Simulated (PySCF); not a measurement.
# How methods differ on the ionisation energy of Sg⁹³⁺

Sg⁹³⁺ [Ne] 3s2 3p1 [3p1/2^1, M_J = 1/2] → Sg⁹⁴⁺ [Ne] 3s2, as a difference of total energies. All numbers are calculated (PySCF 2.14, the two-component X2C-1e Hamiltonian, in an even-tempered Gaussian basis (17 s from 44 bohr⁻², ratio 2.4; 15 p from 58 bohr⁻², ratio 2.4; 4 d from 190 bohr⁻², ratio 2.6; 4 f from 280 bohr⁻², ratio 2.6)). Correlated levels: 1s2 frozen; the 50 highest virtual spinors dropped. "Screened" scales the spin-orbit matrix elements by Boettger's factors to mimic the two-electron term; Breit and QED terms are absent.

```csv
method,ionisation energy (eV)
GHF (spin-free),15157.2
GMP2 (spin-free),15158.0
GHF (screened spin-orbit),16852.5
GMP2 (screened spin-orbit),16852.1
```

Breit and QED terms and the two-electron picture change are absent.

The spin-free rows lack the spin-orbit shift.

For comparison: 16800 ± 400 eV (theoretical estimate listed by NIST; NIST Atomic Spectra Database, ionization energies).
